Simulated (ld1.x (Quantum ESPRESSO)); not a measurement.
# Plane-wave convergence, TM potential for palladium (Pd)

ld1.x (Quantum ESPRESSO) 7.5 input, shortened:

```
&input
   title='Pd', zed=46., rel=1, dft='BLYP', iswitch=3,
   config='[Kr] 4d10 4f-2 5s0 5p0'
 /
 &inputp
   pseudotype=2, tm=.true., lloc=2,
   nlcc=.true.
 /
4
4S  1  0   2.00   0.00  0.90  0.90  0.0
4P  2  1   6.00   0.00  1.65  1.65  0.0
4F  4  3  -2.00   0.40  1.65  1.65  0.0
4D  3  2  10.00   0.00  1.50  1.50  0.0
 &test
   configts(1)='4s2 4p6 4d10 5s0 5p0'
 /
```

The pseudo-atom Hamiltonian at the reference potential is diagonalised in spherical Bessel functions j_l(qr) that vanish at 20 bohr, with q² up to the cutoff. All-electron valence levels (Ry): 4s -6.2727, 5s -0.2520, 4p -3.7618, 5p -0.0289, 4d -0.2959.

Q: How do the lowest levels (Ry) of each channel move with the cutoff, and are there ghosts?

A:

```tsv
cutoff (Ry)	s #1	s #2	s #3	p #1	p #2	f #1	f #2	d #1	d #2	Σ f·Δε (mRy)
8	-5.1959	-0.1888	0.0209	-2.1583	-0.0030	0.1087	0.2417	0.0583	0.1449	15315.8
18	-5.3745	-0.1997	0.0196	-3.5511	-0.0235	0.1086	0.2417	0.0323	0.0757	6342.7
35	-6.0055	-0.2330	0.0160	-3.7605	-0.0292	0.1086	0.2417	-0.2216	0.0620	1284.5
55	-6.2221	-0.2480	0.0146	-3.7613	-0.0293	0.1086	0.2416	-0.2922	0.0616	141.1
80	-6.2293	-0.2486	0.0145	-3.7617	-0.0293	0.1086	0.2416	-0.2958	0.0616	88.0
120	-6.2641	-0.2512	0.0143	-3.7617	-0.0293	0.1086	0.2416	-0.2959	0.0616	17.8
200	-6.2715	-0.2519	0.0142	-3.7617	-0.0293	0.1086	0.2416	-0.2959	0.0616	2.6
350	-6.2728	-0.2520	0.0142	-3.7617	-0.0293	0.1086	0.2416	-0.2959	0.0616	0.1
400	-6.2729	-0.2520	0.0142	-3.7617	-0.0293	0.1086	0.2416	-0.2959	0.0616	0.0
```

Result: no extra level below or beside the all-electron valence levels (s, p, f, d tested); 10 mRy is reached at 140 Ry and 1 mRy at 260 Ry.

The calculation behind this needed 2.7 s (wall time) on one thread (processor not recorded).
